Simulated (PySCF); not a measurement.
Several orderings of computed values.

Species are written as SMILES; each is one conformer at its optimised geometry, gas phase, non-relativistic unless stated; the electronic structure was computed with PySCF and density fitting.

The conformers computed, where there is a choice (atom-mapped SMILES and torsion angles):
- `[H]/[N:1]=[CH:2]/[SiH2:3][CH:4]1[CH2:5][CH2:6][CH2:7]1`: N1–C2–Si3–C4 1°, C2–Si3–C4–C5 176°
- `[SiH3:1][SiH2:2][C@@H:3]([SiH3:4])[SiH2:5][Cl:6]`: Si1–Si2–C3–Si4 -66°, Si2–C3–Si5–Cl6 54°
- `[SiH3:1][SiH2:2][CH2:3][SiH2:4][SiH2:5][Cl:6]`: Si1–Si2–C3–Si4 -91°, Si2–C3–Si4–Si5 61°, C3–Si4–Si5–Cl6 -81°
- `[CH2:1]=[CH:2][SiH2:3][C@H:4]([CH2:5][Cl:6])[CH2:7][C:8]#[N:9]`: C1–C2–Si3–C4 -129°, C2–Si3–C4–C5 -43°, Si3–C4–C5–Cl6 -51°, Si3–C4–C7–C8 -172°
- `[CH3:1][C:2]([CH3:3])([CH3:4])[C:5]1=[CH:6][C:7]([F:8])([F:9])[CH2:10]1`: C1–C2–C5–C6 -119°
- `[CH:1]#[C:2][CH2:3][C@@H:4]([CH3:5])[NH:6][SiH3:7]`: C2–C3–C4–C5 -63°, C3–C4–N6–Si7 151°
- `[CH3:1][C:2]1=[C:3]([F:4])[SiH2:5][Si@@H:6]1[CH:7]([F:8])[F:9]`: Si5–Si6–C7–F8 -20°

The conformers of `CN[C@H]1C=CC[SiH2]1`, `F[C@@H]1C[C@@H](C2CC2)C[C@@H]1F`, `C=N[C@@H]1C=CCC[Si@@H]1Cl` and `C=C(C)C1C[C@@H](F)[C@H](F)C1` aren't listed.

**Question.** Rank by lowest singlet excitation, lowest first (TDDFT CAM-B3LYP/def2-SVPD at GFN2-xTB geometries).
A. `[SiH2]([SiH2]C[SiH2][SiH3])Cl`
B. `[SiH3][SiH2][C@@H]([SiH3])[SiH2]Cl`
C. `CN[C@H]1C=CC[SiH2]1`
D. `[H]/N=C/[SiH2]C1CCC1`
E. `N#Cc1cn([SiH3])cn1`

**Answer.** D (4.39 eV), C (5.59 eV), E (6.04 eV), A (6.43 eV), B (7.32 eV).

**Question.** By how much do the two ends of that ranking differ?

**Answer.** By 2.93 eV, between `[SiH3][SiH2][C@@H]([SiH3])[SiH2]Cl` and `[H]/N=C/[SiH2]C1CCC1`.

**Question.** Rank by dipole moment, highest first (PBE0/pcSseg-1 at GFN2-xTB geometries).
A. `C=C[SiH2][C@H](CCl)CC#N`
B. `CC(C)(C)C1=CC(F)(F)C1`
C. `C#CC[C@@H](C)N[SiH3]`
D. `FC(F)[Si@@H]1C(=C(F)[SiH2]1)C`

**Answer.** A (3.85 D), B (3.35 D), D (1.83 D), C (0.75 D).

**Question.** Give the two extremes of that set in atomic units.

**Answer.** `C#CC[C@@H](C)N[SiH3]`: 0.29 au; `C=C[SiH2][C@H](CCl)CC#N`: 1.52 au.

**Question.** Rank by lowest triplet excitation (Tamm–Dancoff), highest first (TDA CAM-B3LYP/def2-SVPD at GFN2-xTB geometries).
A. `[H]/N=C/[SiH2]C1CCC1`
B. `CN[C@H]1C=CC[SiH2]1`
C. `N#Cc1cn([SiH3])cn1`
D. `Cl[SiH2][C@H]([SiH3])[SiH2][SiH3]`
E. `[SiH3][SiH2]C[SiH2][SiH2]Cl`

**Answer.** D (6.47 eV), E (5.78 eV), B (4.43 eV), C (4.06 eV), A (3.57 eV).

**Question.** By how much do the two ends of that ranking differ?

**Answer.** By 2.90 eV, between `[SiH3][SiH2][C@@H]([SiH3])[SiH2]Cl` and `[H]/N=C/[SiH2]C1CCC1`.

**Question.** Rank by HOMO–LUMO gap, highest first (PBE0/pcSseg-1 at GFN2-xTB geometries).
A. `C#CC[C@@H](C)N[SiH3]`
B. `C=N[C@@H]1C=CCC[Si@@H]1Cl`
C. `C([SiH2][C@H](CCl)CC#N)=C`
D. `CC1=C(F)[SiH2][Si@@H]1C(F)F`
E. `F[C@@H]1C[C@@H](C2CC2)C[C@@H]1F`

**Answer.** E (9.20 eV), C (7.52 eV), A (7.33 eV), D (6.94 eV), B (6.54 eV).

**Question.** Rank by electronic spatial extent ⟨r²⟩ about the centre of nuclear charge, lowest first (CAM-B3LYP/def2-SVPD at GFN2-xTB geometries).
A. `[H]/N=C/[SiH2]C1CCC1`
B. `[SiH3][SiH2][C@@H]([SiH3])[SiH2]Cl`
C. `[SiH3][SiH2]C[SiH2][SiH2]Cl`
D. `N#Cc1cn([SiH3])cn1`

**Answer.** A (1114 bohr²), D (1319 bohr²), B (2010 bohr²), C (2031 bohr²).

**Question.** Give the two extremes of that set in Å².

**Answer.** `[H]/N=C/[SiH2]C1CCC1`: 312 Å²; `[SiH3][SiH2]C[SiH2][SiH2]Cl`: 569 Å².

**Question.** Rank by HOMO energy, lowest first (PBE0/pcSseg-1 at GFN2-xTB geometries).
A. `CC1=C(F)[SiH2][Si@@H]1C(F)F`
B. `C=C(C)C1C[C@@H](F)[C@H](F)C1`
C. `C=C[SiH2][C@H](CCl)CC#N`
D. `C1=CCC[Si@H](Cl)[C@@H]1N=C`
E. `C#CC[C@@H](C)N[SiH3]`

**Answer.** C (-8.28 eV), A (-7.57 eV), B (-7.31 eV), D (-6.92 eV), E (-6.73 eV).

Wall-clock times: PBE0/pcSseg-1 NMR shielding (7 runs, 16 to 22 atoms), 30 s to 2.3 min each; TDDFT CAM-B3LYP/def2-SVPD (5 runs, 13 to 18 atoms), 41 s to 1.8 min each. They ran on one thread of various Arm Neoverse and Intel Xeon processors. The times give a sense of scale, and aren't a controlled comparison. The hosts were shared with other jobs, which can slow a run.
